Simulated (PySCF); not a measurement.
Species: InEt2Br, C4H10BrIn.
Structure used (PBE0-D3(BJ)/def2-SVP), in Å, numbered top down from 1:
```
atom  x, y, z in Å
In1    0.0518    0.0734   -0.0007
C2     2.1114   -0.5378    0.2770
C3     2.2507   -1.9956    0.6924
H4     2.5818    0.1476    0.9996
H5     2.6014   -0.3504   -0.6937
H6     3.3100   -2.3013    0.7305
H7     1.8214   -2.1835    1.6888
H8     1.7316   -2.6714   -0.0041
C9    -1.3167    1.7517   -0.0747
C10   -2.6392    1.4220   -0.7522
H11   -0.7983    2.5920   -0.5636
H12   -1.4687    2.0513    0.9765
H13   -3.3402    2.2720   -0.6947
H14   -2.5076    1.1786   -1.8178
H15   -3.1305    0.5518   -0.2916
Br16  -1.2932   -2.0344   -0.4052
```

The closed-shell ground state was solved at several levels (PySCF, density fitting, gas phase). Atoms past krypton carry effective core potentials; spin–orbit coupling is left out.

| level | basis functions | total energy (Eh) | HOMO (eV) | LUMO (eV) | gap (eV) | dipole (D) |
| --- | --- | --- | --- | --- | --- | --- |
| KT2/pcSseg-1 (def2-TZVP on In) | 209 | -2936.1735 | -6.04 | -2.09 | 3.95 | 3.62 |
| CAM-B3LYP/def2-SVPD | 233 | -2922.3622 | -8.40 | -0.48 | 7.92 | 4.05 |

Problem. Estimate the row for PBE0/pcSseg-1 (def2-TZVP on In), a basis of 209 functions; the other rows only guide the guess.

Solution. Total energy -2921.9994 Eh, HOMO -7.11 eV, LUMO -1.26 eV, gap 5.85 eV, dipole 3.90 D.

Problem. Over all these levels, which gives the widest orbital gap and which the narrowest?

Solution. CAM-B3LYP/def2-SVPD (range-separated hybrid) has the widest, 7.92 eV, and KT2/pcSseg-1 (def2-TZVP on In) (GGA) the narrowest, 3.95 eV. Functional and basis both differ between the two, so the spread mixes both effects.

Problem. How far do the dipole and the HOMO energy spread over the levels?

Solution. The dipole runs from 3.62 to 4.05 D (mean 3.86 D) and the HOMO from -8.40 to -6.04 eV.

One conformer stands for the species.

Wall times with 16 atoms in the input: PBE0/pcSseg-1 In:def2-TZVP NMR shielding, 2 min; KT2/pcSseg-1 In:def2-TZVP NMR shielding, 2.6 min; TDDFT CAM-B3LYP/def2-SVPD, 13 min. They ran on one thread of AMD EPYC. Each time covers all that its run computed. The hosts were shared with other jobs, which can slow a run.
